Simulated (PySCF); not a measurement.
PySCF input (M06-L/def2-TZVPD):

```python
from pyscf import gto, scf, dft

mol = gto.M(
    atom='''
    F    -1.18052945   -0.44662393    0.00012778
    S     0.00107893    0.50509259   -0.00997059
    F     1.17861135   -0.45131845    0.01759770
    ''',
    basis='def2-tzvpd',
    charge=1,
    spin=1,
    verbose=4,
)

mf = dft.UKS(mol, xc='m06l').density_fit(auxbasis='def2-universal-jkfit')
mf.grids.level = 4
mf.conv_tol = 1e-9
mf.max_cycle = 100
mf.max_memory = 1500
mf.kernel()
if not mf.converged:
    mf = mf.newton()
    mf.kernel(mf.make_rdm1())
for _ in range(2):
    mo, _, stable, _ = mf.stability(return_status=True)
    if stable:
        break
    mf.kernel(mf.make_rdm1(mo, mf.mo_occ))
mf.analyze()
```

Part of the output, from the end of the SCF through MO #104 of 126 (the remaining orbitals, populations, charges and dipole moment follow it):

```
Extra cycle  E= -597.531965992356  delta_E= -2.27e-13  |g|= 1.21e-06  |ddm|= 2.44e-06
converged SCF energy = -597.531965992356  <S^2> = 0.7543104  2S+1 = 2.0043058
uhf_internal: lowest eigs of H = [0.49697681 0.53997896 0.64691739]
<class 'pyscf.df.df_jk.DFUKS'> wavefunction is stable in the internal stability analysis
**** SCF Summaries ****
Total Energy =                        -597.531965992355822
Nuclear Repulsion Energy =             118.615030650773505
One-electron Energy =                -1052.463415818572230
Two-electron Energy =                  336.316419175442888
Two-electron Coulomb Energy =          382.620666880130159
DFT Exchange-Correlation Energy =      -46.304247704687270
HOMO-LUMO gap [eV] =                     1.903034437866302
**** MO energy ****
                             alpha | beta                alpha | beta
MO #1   energy= -89.0516292804148  | -89.0451952810864  occ= 1 | 1
MO #2   energy= -24.8862043425519  | -24.8812865659787  occ= 1 | 1
MO #3   energy= -24.8862031495613  | -24.8812856693919  occ= 1 | 1
MO #4   energy= -8.39094168265159  | -8.38759719186065  occ= 1 | 1
MO #5   energy= -6.30499893666167  | -6.30095300932769  occ= 1 | 1
MO #6   energy= -6.29932110256153  | -6.29493332803841  occ= 1 | 1
MO #7   energy= -6.29856419297736  | -6.28603555676464  occ= 1 | 1
MO #8   energy= -1.60526658763672  | -1.59564871790455  occ= 1 | 1
MO #9   energy= -1.55755569191643  | -1.54895219937078  occ= 1 | 1
MO #10  energy= -1.04059090298973  | -1.01279080868196  occ= 1 | 1
MO #11  energy= -0.870323493238193 | -0.862856751618554 occ= 1 | 1
MO #12  energy= -0.820192324775619 | -0.808732406209686 occ= 1 | 1
MO #13  energy= -0.817080730915734 | -0.785897040406691 occ= 1 | 1
MO #14  energy= -0.751612609456244 | -0.73075288153251  occ= 1 | 1
MO #15  energy= -0.729017805332606 | -0.722950226824556 occ= 1 | 1
MO #16  energy= -0.71848981278491  | -0.700258761131446 occ= 1 | 1
MO #17  energy= -0.562487225223173 | -0.492551998973852 occ= 1 | 0
MO #18  energy= -0.372657741505744 | -0.358060858113234 occ= 0 | 0
MO #19  energy= -0.347453678942342 | -0.316020078500433 occ= 0 | 0
MO #20  energy= -0.161782938176364 | -0.151421400008337 occ= 0 | 0
MO #21  energy= -0.130437594832247 | -0.110377183749394 occ= 0 | 0
MO #22  energy= -0.119844073924733 | -0.107229414076932 occ= 0 | 0
MO #23  energy= -0.114962670957213 | -0.104148365636373 occ= 0 | 0
MO #24  energy= -0.0888935341121727 | -0.0709392255556002 occ= 0 | 0
MO #25  energy= -0.0760207381931124 | -0.062484848702875 occ= 0 | 0
MO #26  energy= -0.0729627119952009 | -0.0580918540064748 occ= 0 | 0
MO #27  energy= -0.0613748299936355 | -0.0524443873664826 occ= 0 | 0
MO #28  energy= -0.0535264362234158 | -0.0491413121292485 occ= 0 | 0
MO #29  energy= -0.0181345943738714 | 0.00316430221616182 occ= 0 | 0
MO #30  energy= -0.00812838051320108 | 0.0136309965851321 occ= 0 | 0
MO #31  energy= 0.0108329058424509 | 0.0184463054685888 occ= 0 | 0
MO #32  energy= 0.0215062485980808 | 0.0283686169591703 occ= 0 | 0
MO #33  energy= 0.0226413266924173 | 0.0303509493188598 occ= 0 | 0
MO #34  energy= 0.0628953605171516 | 0.0691617196097248 occ= 0 | 0
MO #35  energy= 0.0885981814887289 | 0.0972743806362081 occ= 0 | 0
MO #36  energy= 0.119282814816564  | 0.119841708803128  occ= 0 | 0
MO #37  energy= 0.151778604857661  | 0.165854806324509  occ= 0 | 0
MO #38  energy= 0.15803724242837   | 0.187323854171268  occ= 0 | 0
MO #39  energy= 0.173703025512013  | 0.19873680009973   occ= 0 | 0
MO #40  energy= 0.184898572923098  | 0.203826437483765  occ= 0 | 0
MO #41  energy= 0.198960541987844  | 0.204447884712843  occ= 0 | 0
MO #42  energy= 0.215695387142789  | 0.236786342145585  occ= 0 | 0
MO #43  energy= 0.235660003100854  | 0.244571756025954  occ= 0 | 0
MO #44  energy= 0.253832212356336  | 0.257216551112882  occ= 0 | 0
MO #45  energy= 0.298633583866832  | 0.30237293707342   occ= 0 | 0
MO #46  energy= 0.348745452245581  | 0.351568776159378  occ= 0 | 0
MO #47  energy= 0.380666937108601  | 0.395646964839497  occ= 0 | 0
MO #48  energy= 0.418364847377463  | 0.420681095512058  occ= 0 | 0
MO #49  energy= 0.436754925203788  | 0.44249484227889   occ= 0 | 0
MO #50  energy= 0.444694289249501  | 0.447947933819495  occ= 0 | 0
MO #51  energy= 0.450217592571919  | 0.456014358793936  occ= 0 | 0
MO #52  energy= 0.456218508353497  | 0.460655216008517  occ= 0 | 0
MO #53  energy= 0.473009075877731  | 0.476153910578064  occ= 0 | 0
MO #54  energy= 0.537213470967494  | 0.537268885169091  occ= 0 | 0
MO #55  energy= 0.61184883760447   | 0.61164778744022   occ= 0 | 0
MO #56  energy= 0.63308122592991   | 0.631268476597305  occ= 0 | 0
MO #57  energy= 0.653064778576826  | 0.661046703059474  occ= 0 | 0
MO #58  energy= 0.695824163556835  | 0.697725688569307  occ= 0 | 0
MO #59  energy= 0.731798812450073  | 0.734346517168221  occ= 0 | 0
MO #60  energy= 0.752287413509629  | 0.757891560237713  occ= 0 | 0
MO #61  energy= 0.773977407945939  | 0.773907995430375  occ= 0 | 0
MO #62  energy= 0.875436848371223  | 0.88497290061845   occ= 0 | 0
MO #63  energy= 0.948104333707001  | 0.95336061614924   occ= 0 | 0
MO #64  energy= 1.18647932732263   | 1.21093696155043   occ= 0 | 0
MO #65  energy= 1.1913113983289    | 1.22675941270618   occ= 0 | 0
MO #66  energy= 1.19608883220011   | 1.22688342781611   occ= 0 | 0
MO #67  energy= 1.21907123764684   | 1.22793552360154   occ= 0 | 0
MO #68  energy= 1.26169303596306   | 1.28073039090174   occ= 0 | 0
MO #69  energy= 1.32534606683272   | 1.36084164788476   occ= 0 | 0
MO #70  energy= 1.39847168336682   | 1.41498759114317   occ= 0 | 0
MO #71  energy= 1.43717912218297   | 1.48653102605577   occ= 0 | 0
MO #72  energy= 1.49271311819008   | 1.51883211637879   occ= 0 | 0
MO #73  energy= 1.51055123205778   | 1.53247615975411   occ= 0 | 0
MO #74  energy= 1.61244460407954   | 1.63603103532488   occ= 0 | 0
MO #75  energy= 1.65319569334813   | 1.68685508157791   occ= 0 | 0
MO #76  energy= 1.69979524195057   | 1.71558353392923   occ= 0 | 0
MO #77  energy= 1.9394159474104    | 1.95044283924183   occ= 0 | 0
MO #78  energy= 1.9452446546345    | 1.96098345713468   occ= 0 | 0
MO #79  energy= 1.94935564058143   | 1.96225063219592   occ= 0 | 0
MO #80  energy= 1.98549406062549   | 2.00035244672592   occ= 0 | 0
MO #81  energy= 2.12661580064891   | 2.13447652725133   occ= 0 | 0
MO #82  energy= 2.27602521004795   | 2.28545078861684   occ= 0 | 0
MO #83  energy= 2.31112358880965   | 2.33970664710778   occ= 0 | 0
MO #84  energy= 2.36863927985754   | 2.39612888225041   occ= 0 | 0
MO #85  energy= 2.39500997503041   | 2.40087608680734   occ= 0 | 0
MO #86  energy= 2.45823315848611   | 2.46466868135199   occ= 0 | 0
MO #87  energy= 2.59662282548504   | 2.6005575899651    occ= 0 | 0
MO #88  energy= 2.78699021296791   | 2.79076475454502   occ= 0 | 0
MO #89  energy= 3.10394653146231   | 3.13361786673957   occ= 0 | 0
MO #90  energy= 3.12784764944831   | 3.15854127055742   occ= 0 | 0
MO #91  energy= 3.25002554656252   | 3.25449262195841   occ= 0 | 0
MO #92  energy= 3.25920251407278   | 3.26410617437025   occ= 0 | 0
MO #93  energy= 3.59759304890995   | 3.60717656856938   occ= 0 | 0
MO #94  energy= 3.68460710393415   | 3.69448463469053   occ= 0 | 0
MO #95  energy= 3.99959961542264   | 4.01049328414607   occ= 0 | 0
MO #96  energy= 4.20076380274596   | 4.21395225437139   occ= 0 | 0
MO #97  energy= 6.62333042164963   | 6.63772347470156   occ= 0 | 0
MO #98  energy= 6.64543856988492   | 6.66439166038435   occ= 0 | 0
MO #99  energy= 6.6457789825042    | 6.66454239447591   occ= 0 | 0
MO #100 energy= 6.64695048379774   | 6.6650386927846    occ= 0 | 0
MO #101 energy= 6.64905677373607   | 6.66535183083525   occ= 0 | 0
MO #102 energy= 6.66457990179557   | 6.67834335177105   occ= 0 | 0
MO #103 energy= 6.66982446790908   | 6.6828182057689    occ= 0 | 0
MO #104 energy= 6.714432679807     | 6.72961517293664   occ= 0 | 0
```
